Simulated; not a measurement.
Values are calculated unless marked as measured or tabulated.
Es+, 98 electrons, occupied as [Rn] 5f11 7s1 (the NIST ground configuration). Code: a radial shooting solver on a logarithmic mesh with Libxc functionals. Model: scalar-relativistic Kohn-Sham, Slater X-alpha with alpha = 0.641, spin-polarised, spherical densities, point nucleus; open shells are filled with parallel spins first (spin-orbit coupling, left out, can overturn this in heavy ions).

Normalised radial functions P(r) = r R(r), r in bohr:

```
   r/bohr * 6s down, o 6p up (the largest magnitude, 1.04, reaches the edge; | marks zero, & curves that meet)
 0.001814                             o  *
 0.002498                             o  *
  0.00344                             |o  *
 0.004737                             |o  *
 0.006472                             |o *
 0.008913                             | &
  0.01227                             |* o
   0.0169                           * |   o
  0.02328                         *   |   o
  0.03206                       *     |   o
  0.04379                         *   | o
  0.06031                            o|*
  0.08305                        o    |      *
   0.1144                        o    |     *
   0.1575                          *  |o
   0.2152                  *          |       o
   0.2963                          *  |     o
   0.4081                      o      |            *
    0.562                 o           |           *
   0.7739                  *          o
    1.057  *                          |                o
    1.456     *                       |                       o
    2.005                  *          |                 o
    2.761                          *  |       o
    3.803                             * o
    5.195                             &
    7.154                             &
    9.853                             &
```

6s down: eigenvalue -62.410 eV, 5 radial nodes at r = 0.0134, 0.0560, 0.145, 0.316, 0.674 bohr, <r> = 1.28 bohr, 90 % of the charge inside 1.82 bohr. 6p up: eigenvalue -30.381 eV, 4 radial nodes at r = 0.0539, 0.153, 0.348, 0.775 bohr, <r> = 1.64 bohr, 90 % of the charge inside 2.39 bohr.

Run time: the run behind this took 0.54 s on one thread (processor not recorded).
